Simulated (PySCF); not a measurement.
C3H12OSi2.
Bonds: C1–C2, C2–C3, C3–Si4, Si4–O5, O5–Si6. Hydrogens: H7, H8, H9 on C1; H10, H11 on C2; H12, H13 on C3; H14, H15 on Si4; H16, H17, H18 on Si6.

Structure optimised with GFN2-xTB, isolated species.

(1) List the bond lengths, angles and torsions at this level.

Results:

(1) 
```tsv
bond	length (bohr)	order
C1–C2	2.877	single
C2–C3	2.886	single
C3–Si4	3.592	single
Si4–O5	3.067	single
O5–Si6	3.055	single
C1–H7, C1–H8, C1–H9	2.055	single
C2–H10, C2–H11	2.066	single
C3–H12, C3–H13	2.066	single
Si4–H14, Si4–H15	2.768	single
Si6–H16, Si6–H17, Si6–H18	2.762	single
```

Bonds in one row agree within 0.02 bohr and their mean is given. Orders are formal, as drawn. A selection of angles:
```tsv
angle	degrees
C2–C1–H7	110.7
C2–C1–H8	110.3
H7–C1–H8	108.4
C1–C2–C3	112.4
C1–C2–H10	109.3
C3–C2–H10	109.4
H10–C2–H11	107.5
C2–C3–Si4	114.7
C2–C3–H12	108.6
Si4–C3–H12	109.9
H12–C3–H13	106.1
C3–Si4–O5	109.0
C3–Si4–H14	111.6
C3–Si4–H15	113.1
O5–Si4–H14	104.6
H14–Si4–H15	112.6
Si4–O5–Si6	161.9
O5–Si6–H16	108.1
O5–Si6–H17	104.9
H16–Si6–H17	112.2
H17–Si6–H18	112.5
```

Torsions: C1–C2–C3–Si4 -64° (synclinal); C2–C3–Si4–O5 -167° (antiperiplanar); C3–Si4–O5–Si6 -23° (synperiplanar). The mirror-image conformer, all signs reversed, is as good.

Si6 (oxygen-bound silicon) is distorted tetrahedral (angles from 104.9° to 112.5°). Si4 (oxygen-bound silicon) is distorted tetrahedral (angles from 104.6° to 113.1°). Of the pairs four or more bonds apart, Si4···H9 is among the closest relative to their van der Waals radii: 2.95 Å, 89 % of the sum of Bondi's values.

Point group: C1 (no symmetry element, even within 0.4 Å). No GFN2-xTB frequencies stand behind this structure, so it isn't proved a minimum. The numbers are those of one conformer.

The numbers are calculated, not measured.

Run time: the PBE0/pcSseg-1 NMR shielding run behind this (18 atoms in its input) needed 20 s on one thread (processor not recorded).
